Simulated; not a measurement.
Task: Isoelectronic series with 87 electrons, all held in the configuration [Rn] 5f1, which need not be the ground one along the series. Method: Dirac Kohn-Sham, PBE, spin-unpolarised, spherical densities, finite nucleus; open shells are shared between the two j in proportion to 2j + 1; Fermi nuclear charge, rms radius of each element as measured or else 0.836 A^(1/3) + 0.57 fm; computed with a radial shooting solver on a logarithmic mesh with Libxc functionals. Total energies (hartree) and mean radii <r> (bohr) (* marks an orbital that is empty in some or all of the ions):

ion,E (hartree),6d5/2*,6d3/2*,5f7/2,5f5/2,6p3/2
Np6+,-28853.1830,2.059,2.007,1.180,1.162,1.646
Am8+,-30481.6104,1.821,1.776,1.045,1.030,1.509
Cm9+,-31319.8937,1.727,1.685,0.9930,0.9790,1.451
Bk10+,-32173.3965,1.645,1.606,0.9481,0.9350,1.398
Cf11+,-33042.7161,1.573,1.535,0.9086,0.8962,1.350
Es12+,-33928.5175,1.509,1.473,0.8733,0.8615,1.306
Fm13+,-34830.7005,1.451,1.416,0.8416,0.8302,1.265
Md14+,-35750.1048,1.398,1.364,0.8127,0.8017,1.227
No15+,-36686.8426,1.350,1.317,0.7863,0.7757,1.191
Lr16+,-37640.7633,1.305,1.274,0.7620,0.7517,1.158
Rf17+,-38613.2537,1.264,1.233,0.7395,0.7295,1.127
Db18+,-39604.2537,1.226,1.196,0.7186,0.7088,1.098
Sg19+,-40614.2025,1.191,1.161,0.6991,0.6895,1.070
Bh20+,-41643.5647,1.158,1.129,0.6808,0.6714,1.044
Hs21+,-42693.1116,1.127,1.098,0.6637,0.6544,1.020
Mt22+,-43761.7687,1.098,1.070,0.6476,0.6384,0.9964

Estimate the row of Pu7+.

Result: E (hartree) -29659.4442; 6d5/2* 1.930; 6d3/2* 1.881; 5f7/2 1.106; 5f5/2 1.089; 6p3/2 1.574.

Cost: 17 timed runs behind this took 0.26 to 0.27 s of wall time each (median 0.27 s), on one thread (processor not recorded).
